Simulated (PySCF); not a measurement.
Compound: C7H9P.
InChI=1S/C7H9P/c1-2-7-3-5-8-6-4-7/h2-8H,1H2

Computed with PySCF 2.14.0, density-fitted response routines, TDDFT CAM-B3LYP/def2-SVPD, vertical, gas phase, core orbitals frozen in the response. Isolated species at its GFN2-xTB geometry (one conformer only). Torsions of this conformer, `[CH2:1]=[CH:2][CH:3]1[CH:4]=[CH:5][PH:6][CH:7]=[CH:8]1`: C1–C2–C3–C4 -120°.

**Question.** List the vertical singlet excitations with oscillator strengths and describe the spectrum.

**Answer.** 

```
state  E (eV)  E (kJ/mol)  λ (nm)       f  symmetry   main configurations (H = HOMO, L = LUMO)
   S1    5.45         525   227.7   0.019        A″                                  H→L (96%)
   S2    6.00         579   206.6   0.165        A′                                H→L+1 (88%)
   S3    6.15         594   201.5  0.0076        A′                   H→L+2 (76%), H→L+4 (18%)
   S4    6.38         616   194.3   0.024        A″                    H→L+3 (80%), H→L+7 (8%)
   S5    6.57         634   188.6  0.0071        A″                              H-1→L+1 (88%)
   S6    6.71         647   184.8   0.436        A′                                H-1→L (86%)
   S7    6.94         669   178.7  0.0003         –  H-1→L+2 (52%), H-2→L+1 (15%), H→L+7 (12%)
   S8    6.97         672   178.0   0.119        A′      H→L+4 (48%), H→L+8 (18%), H→L+2 (15%)
```

Triplets (Tamm–Dancoff): T1 4.10 eV, H→L+1 (48%), H-1→L (26%); T2 4.15 eV, H→L (48%), H-1→L+1 (19%), H-2→L+1 (12%); T3 4.51 eV, H-1→L (26%), H-2→L (19%), H-1→L+3 (17%).

The lowest singlet comes at 228 nm (525 kJ/mol) in the ultraviolet; it is weak; its leading configuration is HOMO→LUMO (96%). The strongest level in the table is S6 at 6.71 eV (185 nm, f = 0.436). Löwdin shares by element: HOMO phosphorus 37%, carbon 34% or more (atoms not listed hold the other 29%); LUMO carbon 52% or more (atoms not listed hold the other 48%). Of the 8 states listed, 5 reach f = 0.01 and 1 stays under 0.0005. The oscillator strengths of these states sum to 0.779; summed over the whole spectrum of an exact calculation they would give the number of electrons, 66 (Thomas–Reiche–Kuhn). Weighted by f, the mean energy of these states is 6.55 eV. Symmetry labels in Cs follow from the direction of the transition dipole and are given only for states with f of 0.002 or more. Singlets were solved by full linear response, triplets in the Tamm–Dancoff approximation.

Timing: the TDDFT CAM-B3LYP/def2-SVPD run behind this (17 atoms in its input) took 52 s on one thread (processor not recorded).
